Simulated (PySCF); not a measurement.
The aim was a calculation of H3NOTe, singlet, geometry from GFN2-xTB (core potentials on Te) with PySCF with TPSS/def2-SVP.

PySCF was given this input:
```python
from pyscf import gto, scf, dft

mol = gto.M(
    atom='''
Te    0.070989    0.008631    0.351819
O    -0.040585    1.463921   -1.016009
H     0.819937    1.673824   -1.379567
N    -0.436754   -1.533795   -0.847437
H     0.223420   -1.686463   -1.598223
H    -1.352836   -1.410960   -1.256686
''',
    basis='def2-svp',
    ecp={'Te': 'def2-svp'},
    charge=0,
    spin=0,
    verbose=3,
)

mf = dft.RKS(mol)
mf.xc = 'tpss,'
mf.kernel()
```

The log (banner, timings and long lists left out):

```
converged SCF energy = -397.886102331487
```

### Question
Why isn't this the intended calculation, and what should change?

### Answer
A comma was put behind the name, which keeps the exchange part alone. The run ends without an error, but with the wrong result: -397.88610 Eh against -399.58230 Eh for the correct input (1064.4 kcal/mol). Signs: functional in use tpss, in place of tpss. Mend: 'tpss'.
```diff
 mf = dft.RKS(mol)
-mf.xc = 'tpss,'
+mf.xc = 'tpss'
 mf.kernel()
```
